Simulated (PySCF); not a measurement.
## Finite-field polarisability of S⁺ (sulfur, charge +1)

[Ne] 3s2 3p3, high-spin 4S determinant. Computed with PySCF 2.14 in dyall-acv3z, with the spin-free X2C one-electron Hamiltonian (Gaussian nucleus). Frozen: [Ne]. Energy changes in a uniform field (μhartree):

| axis | F (au) | HF | MP2 | CCSD | CCSD(T) |
| --- | --- | --- | --- | --- | --- |
| x | 0.0043 | -100.533 | -97.581 | -97.320 | -97.262 |
| x | 0.0086 | -402.211 | -390.409 | -389.362 | -389.132 |

Derive α along x at CCSD(T) from the two fields.

With ΔE = −αF²/2 − γF⁴/24, α = −(16 ΔE(F) − ΔE(2F))/(6F²) = 10.52 bohr³.

And the mean polarisability at each level?

HF 10.87, MP2 10.55, CCSD 10.53, CCSD(T) 10.52 bohr³.
